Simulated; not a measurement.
# Worked example: CuBr + C2H7FSi → CuF + C2H7BrSi

Species: CuBr (copper(i) bromide), singlet; C2H7FSi `CC[SiH2]F`, singlet; CuF (fluorocopper), singlet; C2H7BrSi `CC[SiH2]Br`, singlet. The partners trade Br for F: Cu–Br and Si–F bonds give way to Cu–F and Si–Br.

Shapes, held fixed at every level: PBE0-D4/def2-TZVP. Flexible molecules stand in one conformer, not always the lowest. Programs: an electronic-structure code. The zero-point and thermal change to 298 K, harmonic and unscaled (PBE0-D4/def2-TZVP), is -1.9 kJ/mol.

At wB97M-V/def2-TZVPP; 1 Eh = 2625.50 kJ/mol:

| species | energy (Eh) |
| --- | --- |
| CuBr | -4214.489403 |
| C2H7FSi | -469.812639 |
| CuF | -1740.294626 |
| C2H7BrSi | -2943.945875 |

Task: Work out ΔH(298 K) of the reaction at this level.

Result: 
1. Products less reactants: (-1740.294626) + (-2943.945875) − [(-4214.489403) + (-469.812639)] = 0.061541 Eh = +161.6 kJ/mol.
2. With the thermal change: +161.6 + (-1.9) = +159.7 kJ/mol.

Other levels give +142.3 (PBE-D4/def2-TZVPP) to +174.1 kJ/mol (BHLYP-D4/def2-TZVPP). No measured value is set beside it here. Relativity is left out for Br, Cu.

Cost: 32 timed runs behind this (inputs of 2 to 11 atoms) needed 0.45 s to 1.9 min of wall time each (median 2.8 s), on 2 to 4 threads of various AMD EPYC and Intel Xeon processors, plus one NVIDIA H100 GPU for one of the runs. The hosts and some GPUs were shared, so the times are rough. The program was a development build.
